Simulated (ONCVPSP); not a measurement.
## Cutoff test, hydrogen (H), ONCV

- Element: H
- Generator: ONCVPSP 4.0.1
- Type: optimised norm-conserving Vanderbilt (ONCV)
- Functional: PBEsol
- Relativity: scalar-relativistic
- Frozen core: none
- Valence charge: 1
- Reference configuration: 1s1
- Partial waves: 1s: rc 0.85 bohr, ncon 4, nbas 8, qcut 7.9 1/bohr, 2 projectors, debl 0.7 Ha; p scattering state at 0.03 Ha: rc 0.75 bohr, ncon 3, nbas 7, qcut 13.2 1/bohr, 2 projectors, debl 2 Ha
- Local potential: polynomial inside 0.70 bohr (lpopt 4, dvloc0 -1 Ha)
- Core correction: none

Q: For each optimised wave give the share of its norm inside rc, the residual kinetic energy above qcut (Ha) and the cutoffs (Ha) for errors of 10, 1, 0.1 and 0.01 mHa per electron.

A:

```csv
wave,norm inside rc,residual KE,10 mHa,1 mHa,0.1 mHa,0.01 mHa
1s,0.216,1.2e-04,9.5,20.7,32.6,196.3
s projector 2,0.108,8.1e-05,8.3,19.2,30.2,69.6
p projector 1,0.000,7.8e-11,0.2,0.8,2.5,7.2
p projector 2,0.031,2.0e-08,5.4,10.5,23.9,42.6
```

The occupied waves need 21 Ha and 33 Ha for 1 and 0.1 mHa. Rows with under 1 % of the norm inside rc give no meaningful cutoff.

Run time: the ONCVPSP run behind this needed 2.7 s (wall time) on one thread (processor not recorded).
